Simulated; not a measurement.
Two members of one family (Oligo(selenophene)), computed with an electronic-structure code in the gas phase. The two geometries come from different levels. Binding counts from free atoms in the multiplicity of their measured ground term, without zero-point energy. The structures are stationary points that may keep the symmetry of their start. Remarks come from the PBE and PBE0 runs and from stability tests at other levels; not every state was tested.

First: C32H18Se8 (singlet, charge 0, r2SCAN-D4/def2-SVP geometry).

```xyz
58

C    12.985    7.147    0.114
C    13.088    7.417    1.456
Se   11.631    6.752    2.398
C    10.938    6.125    0.759
C     9.685    5.423    0.666
C     9.081    4.915   -0.476
C     7.843    4.266   -0.285
C     7.376    4.212    1.023
C     6.173    3.630    1.529
C     5.713    3.576    2.841
C     4.477    2.932    3.041
C     3.864    2.423    1.901
C     2.614    1.727    1.818
C     1.742    1.424    2.860
C     0.574    0.724    2.503
C     0.428    0.421    1.153
C    -0.636   -0.269    0.497
C    -0.780   -0.570   -0.853
C    -1.948   -1.269   -1.211
C    -2.820   -1.577   -0.171
C    -4.068   -2.271   -0.225
C    -4.941   -2.581    0.812
C    -6.109   -3.280    0.450
C    -6.250   -3.576   -0.901
C    -7.314   -4.266   -1.563
C    -7.455   -4.561   -2.913
C    -8.623   -5.260   -3.275
C    -9.495   -5.570   -2.241
C   -10.749   -6.266   -2.296
C   -11.619   -6.575   -1.263
C   -12.795   -7.280   -1.636
C   -12.903   -7.558   -2.976
Se  -11.446   -6.908   -3.931
Se   -8.804   -4.927   -0.606
Se   -4.761   -2.916   -1.862
Se   -2.123   -0.929    1.463
Se    1.922    1.069    0.192
Se    4.933    2.777    0.386
Se    8.606    5.074    2.172
C    11.811    6.444   -0.271
H    13.749    7.455   -0.604
H    13.893    7.940    1.972
H     9.541    5.013   -1.462
H     7.278    3.826   -1.112
H     6.284    4.014    3.665
H     4.025    2.831    4.030
H     1.956    1.715    3.892
H    -0.182    0.435    3.238
H    -0.025   -0.276   -1.588
H    -2.165   -1.558   -2.243
H    -4.725   -2.295    1.846
H    -6.864   -3.577    1.183
H    -6.698   -4.264   -3.646
H    -8.839   -5.544   -4.310
H   -11.406   -6.290   -0.228
H   -13.558   -7.581   -0.915
H   -13.710   -8.084   -3.486
H    11.604    6.169   -1.308
```

| level | HOMO (eV) | LUMO (eV) | gap (eV) | binding per atom (eV) |
| --- | --- | --- | --- | --- |
| PBE-D4/def2-SVP | -4.31 | -3.10 | 1.21 | 5.38 |
| PBE0-D4/def2-SVP | -5.02 | -2.69 | 2.33 | 5.23 |

Second: C36H20Se9 (singlet, charge 0, PBE-D4/def2-SVP geometry).

Cartesian coordinates in Å:
```
C -9.130 6.455 12.197
C -10.306 6.620 11.496
Se -10.111 6.122 9.704
C -8.312 5.671 10.100
C -7.411 5.163 9.095
C -6.020 5.250 9.070
C -5.384 4.653 7.955
C -6.223 4.057 7.013
C -5.880 3.401 5.785
C -6.720 2.895 4.792
C -6.083 2.295 3.682
C -4.688 2.277 3.711
C -3.769 1.755 2.743
C -2.384 1.607 2.835
C -1.740 1.056 1.704
C -2.566 0.725 0.627
C -2.212 0.156 -0.640
C -3.044 -0.241 -1.689
C -2.402 -0.784 -2.825
C -1.008 -0.852 -2.762
C -0.103 -1.347 -3.762
C -0.337 -1.512 -5.129
C 0.744 -2.021 -5.886
C 1.914 -2.298 -5.175
C 3.155 -2.816 -5.679
C 3.376 -3.506 -6.872
C 4.710 -3.906 -7.116
C 5.643 -3.573 -6.134
C 7.049 -3.855 -6.089
C 7.945 -3.705 -5.029
C 9.283 -4.095 -5.282
C 9.544 -4.574 -6.564
C 10.801 -5.036 -7.102
C 12.085 -4.705 -6.683
C 13.146 -5.337 -7.397
C 12.748 -6.185 -8.410
Se 10.886 -6.277 -8.534
Se 7.967 -4.519 -7.612
Se 4.789 -2.604 -4.742
Se 1.651 -1.925 -3.334
Se -0.398 -0.142 -1.114
Se -4.369 1.156 1.043
Se -4.067 3.105 5.305
Se -8.030 4.212 7.579
C -8.040 5.933 11.440
H -9.046 6.695 13.268
H -11.267 6.991 11.870
H -5.465 5.784 9.854
H -4.292 4.678 7.817
H -7.816 2.968 4.871
H -6.647 1.856 2.845
H -1.834 1.890 3.745
H -0.655 0.883 1.671
H -4.139 -0.153 -1.619
H -2.957 -1.164 -3.694
H -1.292 -1.215 -5.586
H 0.694 -2.151 -6.976
H 2.549 -3.752 -7.555
H 4.998 -4.479 -8.011
H 7.613 -3.339 -4.045
H 10.066 -4.064 -4.512
H 12.258 -3.977 -5.877
H 14.207 -5.152 -7.169
H 13.383 -6.765 -9.091
H -7.056 5.716 11.880
```

**Question.** Estimate the same table for the second.

**Answer.** 
```json
{"level": "PBE-D4/def2-SVP", "HOMO (eV)": "-4.33", "LUMO (eV)": "-3.11", "gap (eV)": "1.22", "binding per atom (eV)": "5.39"}
{"level": "PBE0-D4/def2-SVP", "HOMO (eV)": "-5.05", "LUMO (eV)": "-2.70", "gap (eV)": "2.35", "binding per atom (eV)": "5.24"}
```

Remarks: restricted SCF unstable in HF.

Time and hardware: 13 timed runs behind this (inputs of 58 to 65 atoms) took 4.9 s to 2.5 min of wall time each (median 7.5 s), on one NVIDIA H100 GPU, with 4 to 11 threads of AMD EPYC 7R13. For example: PBE-D4/def2-SVP single point (5 runs, 58 to 65 atoms), 4.9 to 7 s each on one NVIDIA H100 GPU, with 4 to 11 threads; PBE0-D4/def2-SVP single point (5 runs, 58 to 65 atoms), 6.5 to 23 s each on one NVIDIA H100 GPU, with 4 to 11 threads; r2SCAN-D4/def2-SVP relaxation (58 atoms), 53 s on one NVIDIA H100 GPU, with 4 threads; PBE-D4/def2-SVP relaxation (65 atoms), 2.5 min on one NVIDIA H100 GPU, with 11 threads. Launch command of the longest: `dft run in.yaml --threads 11 --pin off --events-out ev --progress --plain --max-ram 110592MiB --backend cuda --devices 0, --max-vram 75GiB`. This isn't a like-for-like benchmark. The hosts and some GPUs were shared, and the program was a development build.
